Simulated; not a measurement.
An input meant for trans-Si(OMe2)2Cl4 (C4H12Cl4O2Si) (charge 0, singlet; atoms displaced at random, 0.03 Å in each coordinate).

```yaml
crystal:
  periodic: [false, false, false]
  atoms:
    - {symbol: Si, position_ang: [0.004517, -0.107030, 0.027461]}
    - {symbol: O, position_ang: [0.222893, -0.143376, 1.956503]}
    - {symbol: C, position_ang: [-0.434925, 0.832977, 2.822653]}
    - {symbol: C, position_ang: [1.350297, -0.785235, 2.643621]}
    - {symbol: H, position_ang: [-1.282306, 1.286821, 2.398188]}
    - {symbol: H, position_ang: [0.281210, 1.664711, 3.081640]}
    - {symbol: H, position_ang: [-0.810524, 0.315546, 3.738794]}
    - {symbol: H, position_ang: [2.079785, -0.152282, 2.869781]}
    - {symbol: H, position_ang: [0.901502, -1.255802, 3.535210]}
    - {symbol: H, position_ang: [1.679948, -1.551161, 1.937714]}
    - {symbol: O, position_ang: [-0.239881, -0.104717, -1.951450]}
    - {symbol: C, position_ang: [0.384723, 0.880831, -2.787978]}
    - {symbol: C, position_ang: [-1.294379, -0.873953, -2.608234]}
    - {symbol: H, position_ang: [1.203319, 1.373352, -2.283448]}
    - {symbol: H, position_ang: [-0.300681, 1.632490, -3.049835]}
    - {symbol: H, position_ang: [0.708927, 0.380974, -3.768845]}
    - {symbol: H, position_ang: [-2.080033, -0.213695, -2.872320]}
    - {symbol: H, position_ang: [-0.860460, -1.327367, -3.506756]}
    - {symbol: H, position_ang: [-1.569678, -1.641148, -1.949758]}
    - {symbol: Cl, position_ang: [2.148982, -0.017139, -0.272547]}
    - {symbol: Cl, position_ang: [-2.144238, -0.073485, 0.296329]}
    - {symbol: Cl, position_ang: [-0.039001, 2.092937, -0.011190]}
    - {symbol: Cl, position_ang: [0.062644, -2.251619, -0.068155]}
basis:
  gaussian: {orbitals: def2-SVP}
magnetization: {spin_polarized: true, initial_magnetization: 6}
hamiltonian: {xc: {name: HF}}
correlation: {method: rpa}
```

```sh
$ dft run in.yaml --threads 2 --pin off --events-out ev --progress --plain --max-ram 22528MiB --backend cuda --devices 0, --max-vram 18GiB
```

It prints (some lines left out):

```
Functional definition: HF
2268 factors; integrals over basis functions are off by at most 1.2e-3 eV
mean field evaluation 1: about -66208.4984 eV, gradient 2.6e1 eV
mean field evaluation 2: about -66208.5233 eV, gradient 2.6e1 eV
mean field evaluation 4: about -66214.2439 eV, gradient 6.8e0 eV
mean field evaluation 8: about -66215.5188 eV, gradient 2.9e0 eV
mean field evaluation 16: about -66216.7479 eV, gradient 3.9e-1 eV
mean field evaluation 32: about -66216.7002 eV, gradient 1.1e0 eV
mean field evaluation 64: about -66216.4882 eV, gradient 1.8e0 eV
mean field evaluation 96: about -66216.5313 eV, gradient 2.4e-6 eV
mean field evaluation 128: about -66216.7622 eV, gradient 3.3e-6 eV
mean field evaluation 160: about -66215.8251 eV, gradient 2.5e0 eV
mean field evaluation 192: about -66216.5786 eV, gradient 4.1e-4 eV
mean field evaluation 224: about -66215.1344 eV, gradient 4.6e-1 eV
mean field evaluation 256: about -66215.1570 eV, gradient 2.8e-1 eV
mean field -66216.76223494 eV, -2433.4211288006 hartree, gradient 3.3e-6 eV, S^2 12.034706; 23 other end points of the search recorded, 0 dependent functions left out
31 core orbitals not correlated: weight in the atoms' cores, before any rotation towards them, 1.000 or more for the frozen orbitals, at most 0.000 for the correlated occupied ones
reference -66216.76223494 eV, -2433.4211288006 hartree; 39, 33 occupied and 164, 170 virtual orbitals, 2268 factors
Total energy: -66266.91209382 eV, -2435.2641021217 hartree
```

In this input the spin is set far too high (6 unpaired electrons typed, 0 in the singlet as meant). The run converged. The result belongs to that input, not to the species as meant.

Correlated methods freeze 31 core orbitals.

The run behind this (23 atoms in its input) needed 17 s of wall time on one NVIDIA H100 GPU, with 2 threads of AMD EPYC 7R13. The host and GPU were shared with other jobs. The program was a development build.
